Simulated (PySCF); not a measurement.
A side-by-side comparison of computed properties.

First species: C₄H₈FNSi₂.
Numbering: `[CH:1]#[C:2][C@@H:3]1[SiH2:4][NH:5][SiH2:6][C@H:7]1[F:8]` (hydrogens: H9 on C1; H10 on C3; H11, H12 on Si4; H13 on N5; H14, H15 on Si6; H16 on C7)

Second species: C4H6O3Si.
InChI=1S/C4H6O3Si/c1-2-3-4(5)7-8-6-3/h2-3H,1,8H2/t3-/m0/s1

Levels: CAM-B3LYP/def2-SVPD for HOMO energy, LUMO energy, HOMO–LUMO gap and static isotropic polarisability; TDDFT CAM-B3LYP/def2-SVPD for lowest singlet excitation; TDA CAM-B3LYP/def2-SVPD for lowest triplet excitation (Tamm–Dancoff). Geometries: GFN2-xTB. Each structure is a single optimised conformer of the isolated species, non-relativistic unless stated; the electronic structure was computed with PySCF and density fitting.

Dipoles, sizes and rotational constants follow the conformer. The torsions of the flexible species, by atom-mapped SMILES:
- `[CH2:1]=[CH:2][C@@H:3]1[O:4][SiH2:5][O:6][C:7]1=[O:8]`: C1–C2–C3–O4 6°

The conformers of `C#C[C@@H]1[SiH2]N[SiH2][C@H]1F` aren't listed.

```
                                property  column X  column Y
                             HOMO energy  -9.19 eV  -8.77 eV
                             LUMO energy   0.47 eV   0.82 eV
                           HOMO–LUMO gap   9.66 eV   9.59 eV
               lowest singlet excitation   5.73 eV   6.24 eV
lowest triplet excitation (Tamm–Dancoff)   4.50 eV   5.45 eV
         static isotropic polarisability   74.6 au   98.4 au
```

Question: Which column belongs to which species?

Answer: Column X is the second species and column Y the first. The first has 16 atoms and 76 electrons, the second 14 and 68.

Question: How does each property change from the first species to the second?

Answer: HOMO energy -0.42 eV; LUMO energy -0.35 eV; HOMO–LUMO gap +0.07 eV; lowest singlet excitation -0.51 eV; lowest triplet excitation (Tamm–Dancoff) -0.95 eV; static isotropic polarisability -23.8 au.

On the first: The principal polarisabilities are 86.6, 97.6 and 111.1 au; their mean is the isotropic value. The 8 singlets span 6.24 to 7.35 eV, and their oscillator strengths add up to 0.07.

On the second: The vertical singlet–triplet gap S1 − T1 is 1.23 eV (TDDFT singlet less Tamm–Dancoff triplet; S1: HOMO→LUMO+1, weight 0.36, beside HOMO−1→LUMO+1, weight 0.25; T1: HOMO→LUMO+1, weight 0.54). The polarisability is 11.06 Å³ as a volume (1 au = 0.148185 Å³), or 1.10 au for each of the 68 electrons.

Run times: of two timed runs behind this (TDDFT CAM-B3LYP/def2-SVPD; inputs of 14 to 16 atoms), the shorter needed 62 s of wall time and the longer 2.8 min, on one thread of Arm Neoverse V1. The hosts were shared with other jobs.
